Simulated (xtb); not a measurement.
C₃H₇O (SMILES CC(C)=[OH+]), charge +1, singlet, geometry from GFN2-xTB; GFN2-xTB in xtb.

Starting point, a job that works:

Here is a job for xtb.
```
$ xtb mol.xyz --gfn 2 --chrg 1 --uhf 0 --json

# file mol.xyz
11

C      1.26954243    -0.51583496     0.42347639
C      0.00914533     0.05602927    -0.04131588
C     -1.26760724    -0.54379591     0.33688306
O      0.08605670     1.08994692    -0.77297584
H      1.18030343    -0.95387353     1.41596058
H      1.54213088    -1.33867750    -0.24775418
H      2.07947599     0.21060167     0.37675653
H     -2.08929776    -0.25830725    -0.31950050
H     -1.52117278    -0.20226655     1.34780334
H     -1.19873495    -1.62886268     0.40901627
H     -0.74764167     1.47342013    -1.11273667
```

It converges to -13.59763 Eh.

Edit:
```diff
-$ xtb mol.xyz --gfn 2 --chrg 1 --uhf 0 --json
+$ xtb mol.xyz --gfn 2 --chrg 1 --uhf 1 --json
```

Q: What happens when this is run?

A: --uhf was given the multiplicity, not the number of unpaired electrons. The program accepts it and gives the same energy as the correct input, -13.59763 Eh, so here the slip does no harm.

Edit:
```diff
-$ xtb mol.xyz --gfn 2 --chrg 1 --uhf 0 --json
+$ xtb mol.xyz --gfn 2 --chrg 1 --uhf 0 --iterations 3 --json
```

Q: Predict the outcome of the edited job.

A: --iterations 3 is too few SCF cycles. The run doesn't converge: `-1- scf: Self consistent charge iterator did not converge`.

Edit:
```diff
 # file mol.xyz
-11
+10
-H      2.07947599     0.21060167     0.37675653
```

Q: What happens when this is run?

A: The line of atom 7 (H) was lost. The run ends without an error, but with the wrong result: -12.97804 Eh against -13.59763 Eh for the correct input (388.8 kcal/mol). Signs: gap 2.15 eV in place of 4.27 eV; gradient norm 0.068 Eh/bohr in place of 0.000 Eh/bohr.

Edit:
```diff
-$ xtb mol.xyz --gfn 2 --chrg 1 --uhf 0 --json
+$ xtb mol.xyz --gfn 3 --chrg 1 --uhf 0 --json
```

Q: What happens when this is run?

A: --gfn 3 names no method. The program accepts it and gives the same energy as the correct input, -13.59763 Eh, so here the slip does no harm.
